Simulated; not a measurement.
Ac VI, configuration [Hg] 6p4.

Method: Dirac Kohn-Sham, PBE, spin-unpolarised, spherical densities, finite nucleus; open shells fill j = l - 1/2 first; Fermi nuclear charge, rms radius 5.6697 fm; computed with a radial shooting solver on a logarithmic mesh with Libxc functionals.

Energy parts (hartree):
part                       energy
total                 -25768.4929
kinetic                30997.1739
electron-nucleus      -65850.1474
Hartree                 9533.3084
exchange-correlation    -448.8278

Orbitals (lengths in bohr, moments of r in powers of bohr):
orbital  occ.  eigenvalue (hartree)   <1/r>  small-component weight
1s1/2       2             -3925.061   115.6                1.18e-01
2s1/2       2             -725.3654   29.03                2.76e-02
2p1/2       2             -699.3178   29.00                2.77e-02
2p3/2       4             -579.9009   21.93                2.38e-02
3s1/2       2             -182.1998   10.60                9.42e-03
3p1/2       2             -170.2426   10.51                9.38e-03
3p3/2       4             -142.9759   8.649                8.22e-03
3d3/2       4             -123.5969   8.552                8.11e-03
3d5/2       6             -117.9705   8.163                7.81e-03
4s1/2       2             -46.60683   4.534                3.37e-03
4p1/2       2             -41.25171   4.427                3.27e-03
4p3/2       4             -34.26655   3.785                2.82e-03
4d3/2       4             -25.61329   3.601                2.61e-03
4d5/2       6             -24.31786   3.464                2.50e-03
4f5/2       6             -12.97970   3.181                2.16e-03
4f7/2       8             -12.65334   3.130                2.11e-03
5s1/2       2             -11.38092   1.982                1.04e-03
5p1/2       2              -9.36071   1.870                9.47e-04
5p3/2       4              -7.79043   1.636                7.99e-04
5d3/2       4              -4.83010   1.409                6.16e-04
5d5/2       6              -4.60096   1.360                5.84e-04
6s1/2       2              -3.15993  0.8544                2.63e-04
6p1/2       2              -2.56137  0.7695                2.18e-04
6p3/2       2              -2.26690  0.6872                1.84e-04

The highest occupied level is 6p3/2 at -61.685 eV. For comparison, the ionisation energy in NIST's Atomic Spectra Database is 67 eV (theoretical). In exact Kohn-Sham theory the highest level is minus the ionisation energy, but local and semilocal functionals leave it too shallow, through self-interaction and a potential that decays too fast; potentials with the right tail come closer. Summed over all electrons, <r^2> = 41.20 bohr^2, which gives a Langevin (diamagnetic) susceptibility term of -32.6 x 10^-6 cm^3/mol.

Beside tabulated values, note that spin-unpolarised runs miss the spin-polarisation part of the exchange energy of open shells.

The calculation behind this took 0.2 s on one thread (processor not recorded).
